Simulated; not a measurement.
Reaction (substitution at a C–Si bond): `C[SiH]1[SiH2][Se]1` + `C[Se][SiH2]O` → `CO[SiH2][Se]C` + `[SiH2]1[SiH2][Se]1`

Computed with an electronic-structure code on PBE0-D4/def2-TZVP structures; ΔE is electronic, products minus reactants. CBS: MP2 limit from def2 TZ/QZ plus the TZ coupled-cluster correction, frozen cores. DFT in def2-TZVPP. For Se outer-core shells are correlated without core-valence functions, which leaves a few kJ/mol of doubt a bond. Scalar relativity is left out up to krypton. Each species was taken in one conformer, which may not be the lowest.

```
             species  B2PLYP energy (Eh)
`C[SiH]1[SiH2][Se]1`         -3021.66685
      `C[Se][SiH2]O`         -2807.52796
     `CO[SiH2][Se]C`         -2846.79905
`[SiH2]1[SiH2][Se]1`         -2982.36008
```

Question: Work out ΔE.

Answer: ΔE = (-2846.79905) + (-2982.36008) − (-3021.66685) − (-2807.52796) = 0.03568 Eh = +93.7 kJ/mol. CCSD(T)/CBS gives +97.6 kJ/mol.

Largest T1 diagnostic among the species: 0.012.

In def2-TZVPP, CCSD(T) changes the Hartree–Fock value by +9.9 kJ/mol (the triples alone add +0.6 kJ/mol) and MP2 changes it by +18.3 kJ/mol.

Wall times of runs on species here (7 to 13 atoms): PBE0-D4/def2-TZVPP single point (4 runs), 2.5 to 4 s each on 2 to 4 threads, plus one NVIDIA H100 GPU for one of the runs; PBE0-D4/def2-TZVP vibrational analysis, 99 s on 2 threads. They ran on various AMD EPYC and Arm Neoverse processors. The hosts and some GPUs were shared, and the program was a development build.
